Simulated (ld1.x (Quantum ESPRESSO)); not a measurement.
## PBE ultrasoft dataset for Ne, scalar-relativistic all-electron reference.

ld1.x (Quantum ESPRESSO) 7.5 was run on this input:

```
&input
   title='Ne', zed=10., rel=1, dft='PBE', iswitch=3,
   config='[He] 2s2 2p4 3d-2',
   nld=3, rlderiv=0.95, eminld=-8.0, emaxld=5.0, deld=0.04
 /
 &inputp
   pseudotype=3, tm=.true., lloc=-1, rcloc=0.80,
   nlcc=.false.,
   file_pseudopw='Ne.UPF', file_wfcaegen='ae.wfc', file_wfcncgen='nc.wfc', file_beta='beta', file_chi='chi', file_wfcusgen='us.wfc'
 /
5
2S  1  0   2.00   0.00  0.65  0.80  0.0
2S  1  0   0.00  -4.70  0.65  0.80  0.0
2P  2  1   4.00   0.00  0.75  0.85  0.0
2P  2  1   0.00  -0.40  0.75  0.85  0.0
3D  3  2  -2.00  -0.20  0.60  0.65  0.0
 &test
   configts(1)='2s2 2p4'
 /
```

Command:

```bash
ld1.x < Ne.in > Ne.out
```

Resulting log (shortened: banner, matrices, multipoles, cross overlaps and the repeated all-electron block are left out):

```
[... start of the log left out ...]

     s(1S/1S) =  1.000000  <r> =   0.1579  <r2> =    0.0336  r(max) =   0.1025
     s(2S/2S) =  1.000000  <r> =   0.8291  <r2> =    0.8227  r(max) =   0.6603
     s(2P/2P) =  1.000000  <r> =   0.8115  <r2> =    0.8336  r(max) =   0.5827

     ------------------------ End of All-electron run ------------------------

     --------------------- Generating US pseudopotential ---------------------

      Generating local potential from pseudized AE potential:
      Matching radius rcloc =   0.8000

      Local pseudo, rcloc= 0.796 Estimated cut-off energy=    36.78 Ry

      Wfc   2S  rcut= 0.652  Using Troullier-Martins method
      Wfc-us  2S rcutus= 0.796  Estimated cut-off energy=    73.19 Ry

      Wfc   2S  rcut= 0.652  Using Troullier-Martins method
      Wfc-us  2S rcutus= 0.796  Estimated cut-off energy=    75.56 Ry

      Wfc   2P  rcut= 0.758  Using Troullier-Martins method
      Wfc-us  2P rcutus= 0.858  Estimated cut-off energy=   105.40 Ry

      Wfc   2P  rcut= 0.758  Using Troullier-Martins method
      Wfc-us  2P rcutus= 0.858  Estimated cut-off energy=   124.85 Ry

      Wfc   3D  rcut= 0.605  Using Troullier-Martins method
      Wfc-us  3D rcutus= 0.652  Estimated cut-off energy=   240.98 Ry
      l=   2 integral=    0.000003346 r(ikk)     0.847821557

 %%%%%%%%%%%%%%%%%%%%%%%%%%%%%%%%%%%%%%%%%%%%%%%%%%%%%%%%%%%%%%%%%%%%%%%%%%%%%%
     Error in routine compute_chi (1):
     chi too large beyond r_c
 %%%%%%%%%%%%%%%%%%%%%%%%%%%%%%%%%%%%%%%%%%%%%%%%%%%%%%%%%%%%%%%%%%%%%%%%%%%%%%

     stopping ...
```

The run stopped because the function χ = (ε − T − V_loc)φ does not vanish beyond the cutoff radius.

The run took about 0.05 s on one core of a shared server CPU.
